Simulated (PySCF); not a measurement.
C3H8B, doublet, geometry from GFN2-xTB. Base run: MP2/6-31G** run with PySCF.

PySCF was given this input:
```python
from pyscf import gto, scf, mp

mol = gto.Mole()
mol.atom = '''
    C    -0.268206    1.499539    0.446048
    B    -0.012775    0.079892    0.022886
    C     1.462424   -0.510630    0.011133
    C    -1.216351   -0.859443   -0.418940
    H    -1.124640    2.073466    0.126084
    H     0.386118    2.053347    1.102127
    H     1.482097   -1.549823    0.333268
    H     2.150455    0.055510    0.634210
    H     1.868507   -0.497648   -0.999995
    H    -2.052097   -0.297243   -0.829145
    H    -0.910674   -1.604959   -1.149546
    H    -1.603091   -1.408912    0.439119
'''
mol.basis = '6-31g**'
mol.charge = 0
mol.spin = 1
mol.verbose = 4
mol.build()

mf = scf.UHF(mol)
mf.kernel()

pt = mp.MP2(mf)
pt.kernel()
print('E(MP2) = %.10f' % pt.e_tot)
mf.analyze()
```

Each row names what was changed in the base input (with any setting that the change needs).

| change | ΔE vs base (eV) | SCF-reference <S^2> | SCF cycles | SCF-reference dipole (D) |
|---|---|---|---|---|
| base | 0.00 | 0.758 | 11 | 0.51 |
| charge = 0; multiplicity = 4 | 7.19 | 3.772 | 16 | 1.54 |
| charge = -1; multiplicity = 1 | -0.32 | 0.000 | 10 | - |
| charge = 1; multiplicity = 1 | 9.24 | 0.000 | 11 | - |
| charge = 2; multiplicity = 2 | 25.86 | 0.772 | 18 | - |
| charge = 0; multiplicity = 6 | 17.59 | 8.769 | 23 | 0.61 |
| charge = 1; multiplicity = 3 | 10.66 | 2.026 | 22 | - |

Open shells are given as the SCF converged; they aren't shown to be the lowest states, and a large step between rows can be another state.

All states are at the same geometry, so the differences are vertical. Another spin state of an ion may lie lower. Anions depend strongly on diffuse functions, and one that lies above the neutral species isn't bound at this level. A row whose <S^2> is well above S(S+1) is a mixture of spin states.
